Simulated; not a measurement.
Reactions of CH₄BrFOSi (`OC(F)[SiH2]Br`).

Calculated with an electronic-structure code (gas phase, PBE0-D4/def2-TZVP geometries, no zero-point term in ΔE). CCSD(T)/CBS adds triple-zeta CCSD(T) − MP2 to the extrapolated MP2 energy (def2 sets, frozen cores). This one scheme is used for every species. Functionals use def2-TZVPP. B3LYP here is the variant with VWN-RPA as its local correlation; programs differ in this. def2 core potentials past Kr. For Br, Ga, Sn, Te outer-core shells are correlated without core-valence functions, which leaves a few kJ/mol of doubt a bond. Scalar relativity is left out up to krypton. Each species was taken in one conformer, which may not be the lowest. Close contacts that the SMILES don't draw, and that count in the energies: Br···Ga 2.83 Å in `[CH3][GaH][CH2]Br`.

```tsv
reaction	CCSD(T)/CBS(def2) (kJ/mol)
`OC(F)[SiH2]Br` + `BOC[SiH](F)F` → `BOC[SiH2]Br` + `OC(F)[SiH](F)F`	0
`OC(F)[SiH2]Br` + `C[NH][AlH2]` → `[AlH2][NH][SiH2]Br` + `CC(O)F`	-168
`OC(F)[SiH2]Br` + `C#CO` → `C#CO[SiH2]Br` + `OCF`	-121
`OC(F)[SiH2]Br` + `CBNCO` → `OCN[SiH2]Br` + `CBC(O)F`	?
`OC(F)[SiH2]Br` + `N[SiH2]O[SiH3]` → `[SiH3]O[SiH2]Br` + `N[SiH2]C(O)F`	?
`OC(F)[SiH2]Br` + H₂Te → `OC(F)[TeH]` + `[SiH3]Br`	15
`OC(F)[SiH2]Br` + `[CH3][Sn]([F])([F])[Cl]` → `C[SiH2]C(O)F` + `[F][Sn]([F])([Cl])[Br]`	13
`OC(F)[SiH2]Br` + `[SiH3]S` → `OC(F)S[SiH3]` + `[SiH3]Br`	14
`OC(F)[SiH2]Br` + `[CH3][GaH][CH3]` → `OC(F)[SiH3]` + `[CH3][GaH][CH2]Br`	142
`OC(F)[SiH2]Br` + `BO` → `BO[SiH2]Br` + `OCF`	?
```

(1) Fill in the missing values. (Estimate.)

Largest T1 diagnostic: 0.014, for `BO`.

Answers

(1) Computed: `OC(F)[SiH2]Br` + `CBNCO` → `OCN[SiH2]Br` + `CBC(O)F`: +76.0 kJ/mol; `OC(F)[SiH2]Br` + `N[SiH2]O[SiH3]` → `[SiH3]O[SiH2]Br` + `N[SiH2]C(O)F`: -2.1 kJ/mol; `OC(F)[SiH2]Br` + `BO` → `BO[SiH2]Br` + `OCF`: -117.9 kJ/mol.

Wall-clock times of runs on species here (3 to 13 atoms): PBE0-D4/def2-TZVPP single point (29 runs), 0.25 to 10 s each on 2 to 4 threads; PBE0-D4/def2-TZVP vibrational analysis (18 runs), 1.5 s to 3.9 min each on 2 to 4 threads, plus one NVIDIA H100 GPU for one of the runs. They ran on various AMD EPYC, Arm Neoverse and Intel Xeon processors (where recorded). Some hosts and some GPUs were shared, so the times are rough. The program was a development build.
